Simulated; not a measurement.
Np I, configuration [Rn] 5f4 6d3 (not the ground configuration).

Calculated with a radial shooting solver on a logarithmic mesh with Libxc functionals: scalar-relativistic Kohn-Sham, BLYP, spin-unpolarised, spherical densities, point nucleus.

Energy parts (hartree):
total: -28768.4492
kinetic: 34043.7678
electron-nucleus: -73016.2870
Hartree: 10686.5342
exchange-correlation: -482.4642

Orbitals (lengths in bohr, moments of r in powers of bohr; <r^-3> diverges for s and p1/2):
orbital  occ.  eigenvalue (hartree)      <r>  <r^-3>
1s          2             -4381.945  0.01341       -
2s          2             -822.6956  0.05633       -
2p          6             -680.3270  0.05269   49800
3s          2             -208.4426   0.1454       -
3p          6             -169.0562   0.1500   12130
3d         10             -135.5963   0.1365    1334
4s          2             -53.45031   0.3145       -
4p          6             -40.59947   0.3394    3207
4d         10             -27.90836   0.3520   322.0
4f         14             -14.52678   0.3474   72.27
5s          2             -11.92716   0.6523       -
5p          6              -7.93109   0.7353   769.4
5d         10              -3.78778   0.8613   63.21
6s          2              -1.77770    1.437       -
6p          6              -0.82664    1.793   121.2
5f          4              -0.10063    1.439   6.089
6d          3              -0.05319    3.600   3.089

The highest occupied level is 6d at -1.447 eV. The density falls to 0.001 e/bohr^3 at r = 5.09 bohr. Summed over all electrons, <r^2> = 103.4 bohr^2, which gives a Langevin (diamagnetic) susceptibility term of -81.9 x 10^-6 cm^3/mol.

Cost: the run behind this took 0.18 s (wall time) on one thread (processor not recorded).
